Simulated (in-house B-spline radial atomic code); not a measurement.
A run on Bi- that did not converge. Method: scalar-relativistic (X2C) wB97X, spin-polarised, spherical fractional occupations, Fermi nucleus of rms radius 5.5211 fm; computed with an all-electron radial atomic-structure program (B-spline basis).

Command:
```bash
python run_scf.py task.json out
```
Settings (nuclear radius in fm, mass in u):
```
Z                83
configuration    [Xe] 4f14 5d10 6s2 6p4
hamiltonian      x2c
method           wb97x
spin_polarised   True
nucleus          fermi
rms_radius       5.5211
atomic_mass      208.9804
speed_of_light   137.035999084
```

First and last ten iterations of the last attempt (damped for 15 steps, keeping 80 % of the old Fock matrix, then DIIS):
```
 iter        energy (Eh)    residual
    1      -21535.400332    8.98e-01
    2      -21535.528907    2.03e-01
    3      -21536.348395    1.12e-01
    4      -21536.605452    6.20e-02
    5      -21536.701708    3.32e-02
    6      -21536.713675    2.17e-02
    7      -21536.725513    1.60e-02
    8      -21536.729816    1.26e-02
    9      -21536.726170    9.31e-03
   10      -21536.733738    1.12e-02
  111      -21536.759166    6.97e-04
  112      -21536.759168    7.26e-04
  113      -21536.759147    6.59e-04
  114      -21536.759133    7.41e-04
  115      -21536.759170    5.71e-04
  116      -21536.759171    7.59e-04
  117      -21536.759273    9.40e-04
  118      -21536.758540    1.32e-03
  119      -21536.758637    1.36e-03
  120      -21536.758613    1.04e-03
 not converged after 120 iterations
```

The smallest residual met was 4.4e-04; the threshold is about 8e-07. No energy from this run should be used.Radii and densities under X2C are those of the two-component orbitals, without the picture-change correction, which makes inner s shells of heavy atoms about 5 % too small.

The run behind this lasted 38 s of wall time on one thread (processor not recorded).
